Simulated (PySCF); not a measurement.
Input for PySCF:
```python
from pyscf import gto, scf, dft

mol = gto.M(
    atom='''
O    -0.00000000   -0.00000000   -0.97800273
S     0.00000000    0.00000000    0.48900137
''',
    basis='def2-tzvp',
    spin=2,
    verbose=4,
)

mf = dft.UKS(mol)
mf.xc = 'pbe0'
mf.grids.atom_grid = (99, 590)
mf.grids.prune = None
mf.kernel()
```

Problem. What does this run give for the total energy, <S^2>, dipole moment, Mulliken (on the basis functions themselves) charges in atom order, number of basis functions, nuclear repulsion energy?

Solution. 
The total energy is -473.1933 Eh and the <S^2> comes out as 2.011. The dipole moment comes out as 1.54 D and the Mulliken (on the basis functions themselves) charges in atom order comes out as O1 -0.28, S2 0.28. The number of basis functions is 68 and the nuclear repulsion energy is 46.1721 Eh.

These values belong to the state on which the SCF converged, which isn't shown to be the lowest.
